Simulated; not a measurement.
All-electron atom: Ra II in [Rn] 7s0.5 7p0.5 (fractional occupations, a model configuration).

Method: scalar-relativistic Kohn-Sham, r2SCAN, spin-polarised, spherical densities, finite nucleus; open shells are filled with parallel spins first (spin-orbit coupling, left out, can overturn this in heavy ions); meta-GGA in the generalised Kohn-Sham scheme; Fermi nuclear charge, rms radius 5.7211 fm; computed with a radial shooting solver on a logarithmic mesh with Libxc functionals.

Energy parts (hartree):
| part | energy |
|---|---|
| total | -24965.6924 |
| kinetic | 28833.6117 |
| electron-nucleus | -62743.1808 |
| Hartree | 9380.4391 |
| exchange-correlation | -436.5624 |

Orbitals (lengths in bohr, moments of r in powers of bohr; r(max) is where P^2 peaks; r(90%) holds 90 % of the orbital's charge):
| orbital | occ. | eigenvalue (hartree) | r(90%) | r(max) |
|---|---|---|---|---|
| 1s up | 1 | -3831.056 | 0.0269 | 0.008783 |
| 1s down | 1 | -3831.055 | 0.0269 | 0.008783 |
| 2s up | 1 | -705.5423 | 0.0954 | 0.05164 |
| 2s down | 1 | -705.5422 | 0.0954 | 0.05164 |
| 2p up | 3 | -594.6761 | 0.0922 | 0.04363 |
| 2p down | 3 | -594.6760 | 0.0922 | 0.04363 |
| 3s up | 1 | -175.7008 | 0.232 | 0.1458 |
| 3s down | 1 | -175.7007 | 0.232 | 0.1458 |
| 3p up | 3 | -144.4327 | 0.241 | 0.1475 |
| 3p down | 3 | -144.4325 | 0.241 | 0.1475 |
| 3d up | 5 | -115.3089 | 0.226 | 0.1205 |
| 3d down | 5 | -115.3088 | 0.226 | 0.1205 |
| 4s up | 1 | -43.58585 | 0.492 | 0.3259 |
| 4s down | 1 | -43.58559 | 0.492 | 0.3259 |
| 4p up | 3 | -33.31490 | 0.532 | 0.3460 |
| 4p down | 3 | -33.31462 | 0.532 | 0.3460 |
| 4d up | 5 | -22.26967 | 0.569 | 0.3501 |
| 4d down | 5 | -22.26935 | 0.569 | 0.3501 |
| 4f up | 7 | -10.35285 | 0.605 | 0.3088 |
| 4f down | 7 | -10.35253 | 0.605 | 0.3088 |
| 5s up | 1 | -9.28762 | 1.04 | 0.6898 |
| 5s down | 1 | -9.28710 | 1.04 | 0.6898 |
| 5p up | 3 | -6.22555 | 1.18 | 0.7651 |
| 5p down | 3 | -6.22501 | 1.18 | 0.7651 |
| 5d up | 5 | -2.83184 | 1.46 | 0.8801 |
| 5d down | 5 | -2.83071 | 1.46 | 0.8800 |
| 6s up | 1 | -1.55160 | 2.40 | 1.525 |
| 6s down | 1 | -1.54945 | 2.41 | 1.525 |
| 6p up | 3 | -0.85935 | 3.00 | 1.830 |
| 6p down | 3 | -0.85725 | 2.98 | 1.831 |
| 7s up | 0.5 | -0.30213 | 6.42 | 3.976 |
| 7p up | 0.5 | -0.19174 | 7.93 | 5.028 |

The highest occupied level is 7p up at -5.218 eV. The electron density at the nucleus is 4.846e+06 e/bohr^3 (large components only). Spin moment in Bohr magnetons: 1. Summed over all electrons, <r^2> = 86.84 bohr^2, which gives a Langevin (diamagnetic) susceptibility term of -68.8 x 10^-6 cm^3/mol. The density falls to 0.001 e/bohr^3 at r = 4.78 bohr.

The run behind this took 0.4 s (wall time) on one thread (processor not recorded).
